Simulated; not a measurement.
Removal energies from the curium ion Cm4+, [Rn] 5f(5/2: 6, 7/2: 0), by Delta-SCF beside the eigenvalue of the level emptied. Calculated with a radial shooting solver on a logarithmic mesh with Libxc functionals: Dirac Kohn-Sham, PBE, spin-unpolarised, spherical densities, finite nucleus; Fermi nuclear charge, rms radius of each element as measured or else 0.836 A^(1/3) + 0.57 fm. Sub-shells are occupied by j as written (lower j first in brackets).

removed from                         final configuration  Delta-SCF (eV)  -eigenvalue (eV)
5f5/2                            [Rn] 5f(5/2: 5, 7/2: 0)          54.598            46.305
6p3/2         [Hg] 5f(5/2: 6, 7/2: 0) 6p(1/2: 2, 3/2: 3)          66.234            59.816
6p1/2         [Hg] 5f(5/2: 6, 7/2: 0) 6p(1/2: 1, 3/2: 4)          79.911            72.830
6s1/2          [Xe] 4f14 5d10 5f(5/2: 6, 7/2: 0) 6s1 6p6          101.55            94.016

Timing: 5 timed runs behind this took 0.17 to 0.18 s of wall time each (median 0.17 s), on one thread (processor not recorded).
